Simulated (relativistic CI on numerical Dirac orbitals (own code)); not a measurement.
**Calculated levels, No92+**

Method of calculation: Dirac-Coulomb-Breit CI, orbitals from a KLI potential per configuration, a model potential for QED, unscaled Slater integrals (own radial code, finite nucleus).

Configurations in the expansion (outside the closed core 1s2): 2s2.2p6, 2s2.2p5.3s, 2s2.2p5.3p, 2s2.2p5.3d, 2s.2p6.3s, 2s.2p6.3p, 2s2.2p5.4s, 2s.2p6.3d, 2s2.2p5.4p, 2s2.2p5.4d, 2s2.2p5.4f, 2s2.2p4.3s2, 2s2.2p4.3s.3p, 2s2.2p4.3s.3d, 2s2.2p4.3p2, 2s2.2p4.3p.3d. Levels of other configurations are missing.

| No. | Configuration | Term | J | E (Ry) | % | Lifetime (s) | jj configuration (%) |
| --- | --- | --- | --- | --- | --- | --- | --- |
| 1 | 2s2.2p6 | 1S | 0 | 0.00 | 100 |  | closed (100) |
| 2 | 2s2.2p5.3s | 3P° | 2 | 1144.57 | 100 | 1.14e-11 | 2p3/2^3 3s (100) |
| 3 | 2s2.2p5.3s | 1P° | 1 | 1145.61 | 67 | 1.19e-15 | 2p3/2^3 3s (100) |
| 4 | 2s2.2p5.3p | 3D | 2 | 1163.36 | 50 | 1.57e-13 | 2p3/2^3 3p1/2 (100) |
| 5 | 2s2.2p5.3p | 3P | 1 | 1163.43 | 50 | 8.72e-13 | 2p3/2^3 3p1/2 (100) |
| 6 | 2s2.2p5.3p | 3D | 3 | 1300.11 | 100 | 2.14e-14 | 2p3/2^3 3p3/2 (100) |
| 7 | 2s2.2p5.3p | 1P | 1 | 1300.25 | 56 | 2.16e-14 | 2p3/2^3 3p3/2 (100) |
| 8 | 2s2.2p5.3p | 3P | 2 | 1301.73 | 67 | 1.82e-14 | 2p3/2^3 3p3/2 (100) |
| 9 | 2s2.2p5.3p | 1S | 0 | 1308.54 | 65 | 1.82e-14 | 2p3/2^3 3p3/2 (100) |
| 10 | 2s2.2p5.3d | 3P° | 0 | 1317.86 | 100 | 3.01e-14 | 2p3/2^3 3d3/2 (100) |
| 11 | 2s2.2p5.3d | 3F° | 3 | 1318.42 | 53 | 2.98e-14 | 2p3/2^3 3d3/2 (100) |
| 12 | 2s2.2p5.3d | 3P° | 1 | 1318.81 | 58 | 1.26e-15 | 2p3/2^3 3d3/2 (100) |
| 13 | 2s2.2p5.3d | 3D° | 2 | 1319.65 | 54 | 2.91e-14 | 2p3/2^3 3d3/2 (100) |
| 14 | 2s2.2p5.3d | 3F° | 4 | 1345.81 | 100 | 8.77e-13 | 2p3/2^3 3d5/2 (100) |
| 15 | 2s2.2p5.3d | 1D° | 2 | 1346.78 | 47 | 3.28e-13 | 2p3/2^3 3d5/2 (100) |
| 16 | 2s2.2p5.3d | 3D° | 3 | 1347.83 | 71 | 8.33e-13 | 2p3/2^3 3d5/2 (100) |
| 17 | 2s2.2p5.3d | 1P° | 1 | 1350.72 | 62 | 9.30e-17 | 2p3/2^3 3d5/2 (100) |
| 18 | 2s2.2p5.3s | 3P° | 0 | 1630.22 | 100 | 3.54e-13 | 2p1/2 2p3/2^4 3s (100) |
| 19 | 2s2.2p5.3s | 3P° | 1 | 1630.39 | 67 | 4.90e-15 | 2p1/2 2p3/2^4 3s (100) |
| 20 | 2s2.2p5.3p | 3D | 1 | 1647.82 | 74 | 3.70e-13 | 2p1/2 2p3/2^4 3p1/2 (100) |
| 21 | 2s2.2p5.3p | 3P | 0 | 1654.67 | 65 | 1.36e-13 | 2p1/2 2p3/2^4 3p1/2 (100) |
| 22 | 2s.2p6.3s | 3S | 1 | 1690.67 | 99 | 1.48e-15 | 2s 3s (99) |
| 23 | 2s2.2p5.4s | 3P° | 2 | 1692.46 | 100 | 2.57e-15 | 2p3/2^3 4s (100) |
| 24 | 2s2.2p5.4s | 1P° | 1 | 1692.77 | 66 | 1.25e-15 | 2p3/2^3 4s (100) |
| 25 | 2s.2p6.3s | 1S | 0 | 1695.64 | 100 | 1.67e-15 | 2s 3s (100) |
| 26 | 2s2.2p5.4p | 3D | 2 | 1700.03 | 50 | 2.16e-15 | 2p3/2^3 4p1/2 (100) |
| 27 | 2s2.2p5.4p | 3P | 1 | 1700.13 | 50 | 2.41e-15 | 2p3/2^3 4p1/2 (99) |
| 28 | 2s.2p6.3p | 3P° | 1 | 1709.60 | 67 | 3.74e-16 | 2s 3p1/2 (100) |
| 29 | 2s.2p6.3p | 3P° | 0 | 1709.87 | 100 | 1.59e-15 | 2s 3p1/2 (100) |
| 30 | 2s2.2p5.4p | 3D | 3 | 1756.04 | 100 | 6.49e-15 | 2p3/2^3 4p3/2 (100) |

Energies count from the lowest computed level; ° marks odd parity; lifetimes are radiative, by E1, M1, E2, M2 decay to levels of this space only. Filled j subshells are mostly left out of the jj labels.

The mean weight of the leading LS term, summed over parents, in these 30 levels is 75 %, and that of the leading jj configuration (from the same eigenvectors) 100 %, so jj coupling describes them better and the LS labels are nominal.

At this charge energies of transitions that change n are usually good to better than 1 %, and those within a shell (Δn = 0) to a few per cent.

LS names give the leading component of a level, which can be under half, so a name can repeat, a term be missing and a line seem to break the LS rules.

Run time: the calculation behind this took 1.4 s of wall time on one thread (processor not recorded).
